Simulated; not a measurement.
Excited configurations of Rn: one electron is placed in a higher orbital outside [Hg] 6p5. The ground configuration is [Rn]. Method: scalar-relativistic Kohn-Sham, BLYP, spin-polarised, spherical densities, point nucleus; open shells are filled with parallel spins first (spin-orbit coupling, left out, can overturn this in heavy ions); computed with a radial shooting solver on a logarithmic mesh with Libxc functionals. Excitation = E - E(ground); binding = E(ion) - E, where the ion is the core of charge +1; n* = 1/sqrt(2 binding) in atomic units, and the quantum defect is n - n*.

\begin{tabular}{lrrrr}
outer orbital & excitation (eV) & binding (eV) & n* & <r> (bohr) \\ \hline
6d & 9.325 & 2.107 & 2.541 & 6.947 \\
7s & 7.445 & 3.987 & 1.847 & 5.583 \\
7p & 9.072 & 2.360 & 2.401 & 8.063 \\
7d & 10.165 & 1.267 & 3.277 & 14.13 \\
\end{tabular}

The Delta-SCF ionisation energy is 11.431 eV (NIST Atomic Spectra Database: 10.749 eV, measured). Self-interaction in the functional shifts the binding energies and quantum defects, so they are the method's values and not measured ones. Open shells are spherical and high-spin; term and fine-structure splittings are not resolved. Spin-orbit splitting is averaged out at the scalar-relativistic level.

Time and hardware: 6 timed runs behind this took 0.43 to 0.86 s of wall time each (median 0.48 s), on one thread (processor not recorded).
